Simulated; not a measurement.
All-electron atom: Bk II in [Rn] 5f9 7s1 (the NIST ground configuration). Method: scalar-relativistic Kohn-Sham, BLYP, spin-unpolarised, spherical densities, point nucleus; computed with a radial shooting solver on a logarithmic mesh with Libxc functionals.

Normalised radial functions P(r) = r R(r), r in bohr:

```
   r/bohr * 6p (the largest magnitude, 0.849, reaches the edge; | marks zero)
0.0006062                             *
0.0008348                             *
 0.001141                             *
 0.001571                             *
 0.002163                             *
 0.002979                             *
 0.004069                             |*
 0.005604                             |*
 0.007717                             | *
  0.01063                             |  *
  0.01452                             |   *
  0.01999                             |    *
  0.02754                             |    *
  0.03792                             |   *
   0.0518                             |*
  0.07134                         *   |
  0.09825                      *      |
   0.1353                         *   |
   0.1848                             |    *
   0.2545                             |         *
   0.3505                             |*
   0.4827                *            |
   0.6595                  *          |
   0.9082                             |        *
    1.251                             |                          *
    1.722                             |                          *
    2.353                             |               *
     3.24                             |     *
    4.463                             |*
    6.146                             *
    8.396                             *
    11.56                             *
```

6p: eigenvalue -30.114 eV, 4 radial nodes at r = 0.0554, 0.157, 0.359, 0.803 bohr, <r> = 1.68 bohr, 90 % of the charge inside 2.45 bohr.

The calculation behind this took 0.15 s of wall time on one thread (processor not recorded).
